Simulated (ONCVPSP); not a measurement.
Building the ONCV potential for uranium (U) (PBE, scalar-relativistic).

uranium (U), optimised norm-conserving Vanderbilt (ONCV), made with ONCVPSP 4.0.1 (PBE, scalar-relativistic). Core [Xe] 4f14 5d10, reference 5f3 6s2 6p6 6d1 7s1.75 7p0.25. Waves: 6s+7s: rc 2.65 bohr, ncon 4, nbas 7, qcut 4.3 1/bohr, 2 projectors; 6p+7p: rc 2.40 bohr, ncon 5, nbas 8, qcut 6.2 1/bohr, 2 projectors; 6d: rc 2.70 bohr, ncon 4, nbas 8, qcut 3.3 1/bohr, 2 projectors, debl 1.1 Ha; 5f: rc 1.60 bohr, ncon 4, nbas 9, qcut 11.8 1/bohr, 2 projectors, debl 0.4 Ha. Local part: polynomial inside 1.00 bohr (lpopt 5, dvloc0 1 Ha). Core correction: Teter function, fcfact 2.25, rcfact 1.3.

Does the generator finish with these settings?

No. ONCVPSP 4.0.1 stopped with "oncvpsp: lschvkbb ERROR 3 2 100": the bound-state solver with the separable projectors failed.

Time and hardware: the ONCVPSP run behind this lasted 2.1 s of wall time on one thread (processor not recorded).
